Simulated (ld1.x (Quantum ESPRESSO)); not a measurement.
# Pseudopotential generation for magnesium: PAW, LDA (PZ), scalar-relativistic.

* Element: magnesium
* Generator: ld1.x (Quantum ESPRESSO) 7.5
* Type: PAW
* Functional: LDA (PZ)
* Relativity: scalar-relativistic
* Frozen core: [He]
* Valence charge: 10
* Reference configuration: 2s2 2p6 3s1 3p1
* Partial waves: 2s (bound): rcut 0.95, rcutus 1.05 bohr; 3s (bound): rcut 0.95, rcutus 1.05 bohr; 2p (bound): rcut 1.00, rcutus 1.15 bohr; 3p (bound): rcut 1.00, rcutus 1.15 bohr
* Local potential: all-electron potential smoothed inside 1.05 bohr (lloc = -1)
* Core correction: a·sin(br)/r model core, default radius (core density twice the valence density)
* Augmentation charge: GAUSS, radius 0.75 bohr

All-electron outer shells of the reference configuration (LDA (PZ), scalar-relativistic, ld1.x):

```json
{"shell": "1s", "level (eV)": "-1255.52", "outermost node (bohr)": "–", "outermost maximum (bohr)": "0.09"}
{"shell": "2s", "level (eV)": "-81.35", "outermost node (bohr)": "0.18", "outermost maximum (bohr)": "0.55"}
{"shell": "2p", "level (eV)": "-48.76", "outermost node (bohr)": "–", "outermost maximum (bohr)": "0.48"}
{"shell": "3s", "level (eV)": "-5.77", "outermost node (bohr)": "0.90", "outermost maximum (bohr)": "2.44"}
{"shell": "3p", "level (eV)": "-2.13", "outermost node (bohr)": "0.95", "outermost maximum (bohr)": "3.33"}
```

Calculated quality:

| Quantity | Value |
| --- | --- |
| Largest excitation error | -43 meV (all-electron minus pseudo) for 2s2 2p5 3s2 3p0, out of 7 test configurations |
| Lowest eigenvalue of the overlap operator | -15.39 (s channel); it is negative, so in a basis up to 400 Ry S is not positive definite and the file is unfit for use |

The ghost test of this file was not conclusive. Its overlap operator is not positive definite in a basis up to 400 Ry (lowest eigenvalue s -15.39), so the file is unfit for use: the generalised eigenproblem breaks down once the basis is large enough, and its test numbers describe a broken file.

Generation and tests took about 2.1 s on one core of a shared server CPU.
